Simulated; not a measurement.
The numbers below are computed, except where a source is named.
Species: neutral curium. Configuration: [Rn] 5f7 6d1 7s2. Code: a radial shooting solver on a logarithmic mesh with Libxc functionals. Model: scalar-relativistic Kohn-Sham, r2SCAN, spin-polarised, spherical densities, finite nucleus; open shells are filled with parallel spins first (spin-orbit coupling, left out, can overturn this in heavy ions); meta-GGA in the generalised Kohn-Sham scheme; Fermi nuclear charge, rms radius 5.8153 fm.

X-ray form factor f0, the Fourier transform of the density (f0(0) = 96):

sin(theta)/lambda (1/angstrom),f0 (electrons)
0.05,94.324
0.1,90.398
0.15,85.781
0.2,81.078
0.25,76.455
0.3,72.044
0.4,64.224
0.5,57.782
0.6,52.409
0.8,43.837
1,37.339
1.25,31.100
1.5,26.094
2,18.847

Time and hardware: the run behind this took 0.47 s on one thread (processor not recorded).
